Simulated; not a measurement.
## Nudged elastic band run: CH3NOTe

The input (input.yaml):

```yaml
crystal:
  periodic: [false, false, false]
  atoms:
    - { symbol: "N", position_ang: [0.907085, 1.11943, 0.363034] }
    - { symbol: C, position_ang: [0.263662, 0.217629, 0.979725] }
    - { symbol: O, position_ang: [-0.391812, -0.903256, 0.558628] }
    - { symbol: Te, position_ang: [-0.351824, -1.387619, -1.449787] }
    - { symbol: H, position_ang: [0.93986, 0.929309, -0.658694] }
    - { symbol: H, position_ang: [0.145957, 0.261896, 2.085916] }
    - { symbol: H, position_ang: [-1.512928, -0.237379, -1.878823] }
basis:
  gaussian: { orbitals: def2-SVP }
hamiltonian:
  xc: pbe
  dispersion: d4
neb:
  order_check: false
  images: 5
  f_tol: 0.05
  max_iterations: 60
  final_atoms:
    - { symbol: "N", position_ang: [1.28386881, 1.11205832, 0.90035795] }
    - { symbol: C, position_ang: [0.37467281, 0.26951296, 0.62072541] }
    - { symbol: O, position_ang: [-0.46093549, 0.41373639, -0.44358142] }
    - { symbol: Te, position_ang: [-1.87547754, -1.0557791, -0.80070702] }
    - { symbol: H, position_ang: [1.29006173, 1.89214296, 0.21835965] }
    - { symbol: H, position_ang: [0.21671272, -0.63842815, 1.24428935] }
    - { symbol: H, position_ang: [-0.82890303, -1.99323337, -1.73944492] }
  initial_path:
    images:
      - { positions_ang: [[0.907085, 1.11943, 0.363034], [0.263662, 0.217629, 0.979725], [-0.391812, -0.903256, 0.558628], [-0.351824, -1.387619, -1.449787], [0.93986, 0.929309, -0.658694], [0.145957, 0.261896, 2.085916], [-1.512928, -0.237379, -1.878823]] }
      - { positions_ang: [[0.94257161, 1.13026605, 0.39560849], [0.28046156, 0.21231806, 0.93774688], [-0.55127353, -0.68411701, 0.52105696], [-0.57380562, -1.49527719, -1.28014778], [0.83043039, 1.17771665, -0.54676178], [0.32252133, 0.0394774, 1.95120361], [-1.25090573, -0.38037397, -1.97870738]] }
      - { positions_ang: [[0.97805822, 1.14110211, 0.42818298], [0.29726112, 0.20700712, 0.89576875], [-0.71073505, -0.46497802, 0.48348593], [-0.79578725, -1.60293537, -1.11050856], [0.72100079, 1.4261243, -0.43482956], [0.49908565, -0.1829412, 1.81649122], [-0.98888347, -0.52336894, -2.07859177]] }
      - { positions_ang: [[1.01354482, 1.15193816, 0.46075747], [0.31406068, 0.20169619, 0.85379063], [-0.87019658, -0.24583903, 0.44591489], [-1.01776887, -1.71059356, -0.94086934], [0.61157118, 1.67453195, -0.32289733], [0.67564998, -0.4053598, 1.68177883], [-0.7268612, -0.66636391, -2.17847615]] }
      - { positions_ang: [[1.10365282, 1.13864488, 0.60729096], [0.33426472, 0.22430178, 0.77610222], [-0.73377622, -0.02598056, 0.14941612], [-1.30367176, -1.49232207, -0.89414856], [0.8377347, 1.74706895, -0.14247834], [0.52267089, -0.48304925, 1.535949], [-0.76087515, -1.10865373, -2.03213241]] }
      - { positions_ang: [[1.19376082, 1.1253516, 0.75382446], [0.35446876, 0.24690737, 0.69841382], [-0.59735585, 0.19387791, -0.14708265], [-1.58957465, -1.27405058, -0.84742779], [1.06389821, 1.81960596, 0.03794066], [0.36969181, -0.5607387, 1.39011918], [-0.79488909, -1.55094355, -1.88578866]] }
      - { positions_ang: [[1.28386881, 1.11205832, 0.90035795], [0.37467281, 0.26951296, 0.62072541], [-0.46093549, 0.41373639, -0.44358142], [-1.87547754, -1.0557791, -0.80070702], [1.29006173, 1.89214296, 0.21835965], [0.21671272, -0.63842815, 1.24428935], [-0.82890303, -1.99323337, -1.73944492]] }
```

Run as:

```bash
$ dft run input.yaml --threads 1 --pin off --max-ram 2048MiB --backend cpu --events-out ev --progress --plain --runs-dir out
```

Output, in part (warnings, iteration lines, the closing report on the highest movable image, with atoms numbered from 0):

```
NEB end point (image 0): max|allowed force component| = 1.264e-2 eV/Å (the criterion of neb.relax_end_points is 1.000e-2)
NEB end point (image 6): max|allowed force component| = 6.196e-3 eV/Å (the criterion of neb.relax_end_points is 1.000e-2)
NEB iter   1: max|band force component| = 1.117e1 eV/Å  barrier→ = 3.0200 eV  barrier← = 3.0076 eV  Δτ_max = 0.1972 Å  (206 SCF iters)
NEB iter   2: max|band force component| = 1.384e0 eV/Å  barrier→ = 0.3907 eV  barrier← = 0.3783 eV  Δτ_max = 0.1794 Å  (180 SCF iters)
NEB iter   3: max|band force component| = 2.440e0 eV/Å  barrier→ = 0.5644 eV  barrier← = 0.5520 eV  Δτ_max = 0.0920 Å  (159 SCF iters)
NEB iter   4: max|band force component| = 9.757e-1 eV/Å  barrier→ = 0.3134 eV  barrier← = 0.3010 eV  Δτ_max = 0.0828 Å  (151 SCF iters)
NEB iter   5: max|band force component| = 2.315e-1 eV/Å  barrier→ = 0.2892 eV  barrier← = 0.2768 eV  CI = image 3  Δτ_max = 0.0920 Å  (152 SCF iters)
NEB iter   6: max|band force component| = 1.888e-1 eV/Å  barrier→ = 0.2993 eV  barrier← = 0.2869 eV  CI = image 3  Δτ_max = 0.0442 Å  (149 SCF iters)
NEB iter   7: max|band force component| = 1.672e-1 eV/Å  barrier→ = 0.2998 eV  barrier← = 0.2874 eV  CI = image 3  Δτ_max = 0.0248 Å  (151 SCF iters)
NEB iter   8: max|band force component| = 9.432e-2 eV/Å  barrier→ = 0.2994 eV  barrier← = 0.2870 eV  CI = image 3  Δτ_max = 0.0151 Å  (156 SCF iters)
NEB iter   9: max|band force component| = 5.416e-2 eV/Å  barrier→ = 0.2991 eV  barrier← = 0.2866 eV  CI = image 3  Δτ_max = 0.0053 Å  (159 SCF iters)
NEB iter  10: max|band force component| = 3.557e-2 eV/Å  barrier→ = 0.2989 eV  barrier← = 0.2865 eV  CI = image 3  Δτ_max = 0.0000 Å  (288 SCF iters)
Total energy: -11905.91933788 eV, -437.5344655451 hartree
Atom 0 at     1.010771     1.137755     0.421448 Å, force     0.029542     0.031327    -0.002101 eV/Å
Atom 1 at     0.341817     0.181954     0.924671 Å, force    -0.027019    -0.035572    -0.001923 eV/Å
Atom 2 at    -0.876945    -0.290548     0.506794 Å, force     0.003855     0.015813     0.007506 eV/Å
Atom 3 at    -0.965638    -1.667945    -1.011907 Å, force     0.001070    -0.015360     0.007154 eV/Å
Atom 4 at     0.558065     1.480597    -0.446683 Å, force    -0.011503    -0.003756    -0.008793 eV/Å
Atom 5 at     0.698214    -0.308652     1.857454 Å, force     0.003057    -0.003622     0.011385 eV/Å
Atom 6 at    -0.766284    -0.533151    -2.251778 Å, force     0.000998     0.011170    -0.013228 eV/Å
Dipole moment:    -0.171066    -0.370172    -0.363061 e Å
```

The run converged. A vibrational analysis at the climbing image gives one clearly imaginary mode, 185i cm⁻¹: a first-order saddle point.

Final band (atoms are numbered from 1 in the order of the input):

| image | path coordinate (Å) | energy (eV) | dihedral H6–C2–O3–Te4 (°) |
| --- | --- | --- | --- |
| 0 | 0.00 | 0.000 | -178 |
| 1 | 0.67 | 0.054 | -161 |
| 2 | 1.34 | 0.208 | -133 |
| 3 | 2.00 | 0.299 | -101 |
| 4 | 2.83 | 0.202 | -65 |
| 5 | 3.65 | 0.068 | -33 |
| 6 | 4.47 | 0.012 | -1 |

The run took 96 s on 1 thread of Intel(R) Xeon(R) Processor @ 2.70GHz, on a shared host, peak memory 0.13 GiB.
